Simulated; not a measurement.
A set of 12 reactions (redistribution), with CCSD(T)/CBS values in kJ/mol:

```tsv
reaction	ΔE
`[SH][InH][SH]` + `FBOCF` → `[F][InH][SH]` + `FBOCS`	13.3
`[OH][Ga]([F])[SH]` + `N=C(N)BCl` → `[F][Ga]([SH])[Cl]` + `N=C(N)BO`	-99.8
`[F][GaH][SH]` + `O=C=[N][In]([Cl])[Cl]` → `[F][Ga]([SH])[Cl]` + `O=C=[N][InH][Cl]`	-10.0
`C[O][SnH]([SH])[Cl]` + `C[S][Ge][F]` → `C[O][SnH]([Cl])[S]C` + `[F][Ge][SH]`	2.7
`C[O][Ga]([OH])[O]C` + `[SiH3][CH2][InH2]` → `C[O][Ga]([OH])[CH2][SiH3]` + `C[O][InH2]`	-8.4
`[SiH3][SbH2]` + `N[SiH](Cl)[GeH3]` → `Cl[SiH2][SbH2]` + `N[SiH2][GeH3]`	22.9
`C[CH2][Ge][F]` + `C[S][Sn][NH2]` → `C[CH2][Ge][NH2]` + `C[S][Sn][F]`	-33.2
`CCB(F)Br` + `[SiH3][SiH2][TeH]` → `FB([SiH3])Br` + `CC[SiH2][TeH]`	35.5
`[F][MgH]` + `C[CH2][Mg][OH]` → `C[CH2][Mg][F]` + `[OH][MgH]`	-0.5
`[F][GaH][SH]` + `COB(Cl)OC` → `C[O][Ga]([F])[SH]` + `COBCl`	77.4
`[OH][GeH]([F])[GeH3]` + `CO[SiH2]Cl` → `[OH][GeH2][F]` + `CO[SiH](Cl)[GeH3]`	25.4
`CC[Se]BF` + `C[SiH2]C=O` → `O=CBF` + `CC[Se][SiH2]C`	9.9
```

Program: an electronic-structure code. Geometries: PBE0-D4/def2-TZVP. ΔE: electronic, gas phase. CCSD(T)/CBS is the MP2 limit (def2-TZVPP, def2-QZVPP) plus CCSD(T) − MP2 in def2-TZVPP, frozen cores. This one scheme is used for every species. Functionals use def2-TZVPP. B3LYP here is the variant with VWN-RPA as its local correlation; programs differ in this. Elements past krypton have def2 core potentials. For Br, Ga, Ge, In, Mg, Sb, Se, Sn, Te outer-core shells are correlated without core-valence functions, which leaves a few kJ/mol of doubt a bond. Scalar relativity is left out up to krypton. Each species was taken in one conformer, which may not be the lowest.

(1) Give the mean, mean absolute and largest difference (level minus CCSD(T)/CBS, kJ/mol) for: PBE-D4, ωB97X-V, B2PLYP, PBE, r2SCAN, PBE0, B3LYP, MP2/def2-TZVPP, SCS-MP2/def2-TZVPP, CCSD(T)/def2-TZVPP, MP2/def2-QZVPP, SCS-MP2/def2-QZVPP, MP2/CBS(def2), CCSD/CBS(def2). (An estimate is asked.)

The largest T1 diagnostic in the set is 0.017, for `C[O][InH2]` (customary mark 0.02).

CCSD(T)/CBS is a level of theory with its own doubt, and the functionals carry their triple-zeta basis error, so these figures describe this set and don't rank the functionals.

Results:

(1) The program gave:
```csv
level,mean,mean absolute,largest
PBE-D4,0.6,3.4,11.2
ωB97X-V,0.9,2.3,4.1
B2PLYP,0.7,2.3,4.3
PBE,0.9,3.3,13.2
r2SCAN,1.5,3.7,11.8
PBE0,1.7,3.8,8.5
B3LYP,0.8,2.9,7.3
MP2/def2-TZVPP,1.3,3.1,11.5
SCS-MP2/def2-TZVPP,0.8,3.2,12.1
CCSD(T)/def2-TZVPP,1.5,2.9,9.5
MP2/def2-QZVPP,0.3,1.7,6.1
SCS-MP2/def2-QZVPP,0.0,2.2,7.4
MP2/CBS(def2),-0.2,1.5,3.9
CCSD/CBS(def2),0.1,1.4,-3.4
```

Wall-clock times of runs on species here (3 to 15 atoms): PBE-D4/def2-TZVPP single point (46 runs), 0.45 to 8 s each on 2 to 4 threads, plus one NVIDIA H100 GPU for 4 of the runs; wB97X-V/def2-TZVPP single point (46 runs), 1.3 to 38 s each on 2 to 4 threads, plus one NVIDIA H100 GPU for 4 of the runs; PBE0-D4/def2-TZVP relaxation (46 runs), 2.3 s to 3.1 min each on 2 to 4 threads, plus one NVIDIA H100 GPU for 7 of the runs; PBE0-D4/def2-TZVP vibrational analysis (37 runs), 4.2 s to 5.4 min each on 2 to 4 threads, plus one NVIDIA H100 GPU for 2 of the runs. They ran on various AMD EPYC, Arm Neoverse and Intel Xeon processors (where recorded). Some hosts and some GPUs were shared, so the times are rough. The program was a development build.
